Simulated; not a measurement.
Question: Coulomb parameter of the 3d shell of the zinc ion Zn+ in the model configuration [Ar] 3d9.5 4s1.5, as a second difference U = [E(n + 0.5) + E(n - 0.5) - 2 E(n)] / (0.5)^2 with all orbitals relaxed. "Bare": the charge of the atom changes with n. "Screened": the 4s shell takes up the change at fixed total charge, which measures U(3d,3d) + U(4s,4s) - 2 U(3d,4s). All-electron calculation, scalar-relativistic Kohn-Sham, PBE, spin-unpolarised, spherical densities, point nucleus. Program: a radial shooting solver on a logarithmic mesh with Libxc functionals. Estimate both.

Answer: U(bare) = 17.245 eV, U(screened by 4s) = 4.660 eV, against the Slater integral F0(3d,3d) = 29.346 eV with frozen orbitals.

Run times: 5 timed runs behind this took 0.1 to 0.11 s of wall time each (median 0.1 s), on one thread (processor not recorded).
